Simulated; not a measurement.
Lr+, configuration [Rn] 5f14 7s2. All-electron calculation, Dirac Kohn-Sham, B86b exchange with PBE correlation, spin-unpolarised, spherical densities, finite nucleus; Fermi nuclear charge, rms radius 5.95 fm (estimated from 0.836 A^(1/3) + 0.57 fm). Program: a radial shooting solver on a logarithmic mesh with Libxc functionals.

Radial electron density D(r) = 4 pi r^2 rho(r):

```
   r/bohr * D(r) (the largest magnitude, 204, reaches the edge; | marks zero)
 0.002362 |                           *
 0.003253 |                                   *
 0.004444 |                                         *
  0.00612 |                                             *
  0.00836 |                                             *
  0.01151 |                                         *
  0.01573 |                                       *
  0.02166 |                                            *
  0.02959 |                                                    *
  0.04043 |                                                     *
  0.05567 |                                             *
  0.07606 |                                                *
   0.1047 |                                                      *
   0.1431 |                                         *
   0.1971 |                                     *
   0.2692 |                                       *
   0.3707 |                     *
   0.5065 |              *
   0.6975 |             *
   0.9529 |       *
    1.312 |   *
    1.793 | *
    2.449 |*
    3.373 *
    4.608 *
    6.345 *
    8.669 *
```

D(r) has 5 maxima, at r = 0.00696, 0.0356, 0.101, 0.243, 0.549 bohr, and minima at 0.0154, 0.0623, 0.175, 0.502 bohr, inside which lie 2.16, 10.72, 30.23, 64.17 electrons.

Timing: the run behind this took 0.26 s of wall time on one thread (processor not recorded).
